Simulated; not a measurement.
All-electron atom: Mc in [Rn] 5f14 6d10 7s2 7p3 (a chosen configuration; the ground configuration is not known). Method: scalar-relativistic Kohn-Sham, LDA (Slater exchange, Perdew-Wang correlation), spin-polarised, spherical densities, finite nucleus; open shells are filled with parallel spins first (spin-orbit coupling, left out, can overturn this in heavy ions); Fermi nuclear charge, rms radius 6.1 fm (estimated from 0.836 A^(1/3) + 0.57 fm); computed with a radial shooting solver on a logarithmic mesh with Libxc functionals.

Unscreened Slater integrals over Kohn-Sham orbitals (eV). They are taken over the spin-up orbitals.

F0(7p,7p): 7.6206
F2(7p,7p): 4.0906
F0(7p,7s): 8.9540
G1(7p,7s): 4.1613
F0(7p,6d): 9.4414
F2(7p,6d): 3.0611
G1(7p,6d): 1.3232
G3(7p,6d): 1.0522
F0(7p,6p): 9.7206
F2(7p,6p): 2.1444
G0(7p,6p): 0.30480
G2(7p,6p): 0.42531
F0(7s,7s): 11.869
F0(7s,6d): 13.441
G2(7s,6d): 4.5157
F0(7s,6p): 14.343
G1(7s,6p): 1.7411
F0(6d,6d): 16.636
F2(6d,6d): 8.8871
F4(6d,6d): 5.9939
F0(6d,6p): 18.875
F2(6d,6p): 9.4277
G1(6d,6p): 10.691
G3(6d,6p): 6.7705
F0(6p,6p): 22.711
F2(6p,6p): 12.455

Derived for the open shells (J is the average intra-shell exchange parameter used in DFT+U). 7p: J = F2/5 = 0.8181 eV.

Time and hardware: the run behind this took 0.38 s of wall time on one thread (processor not recorded).
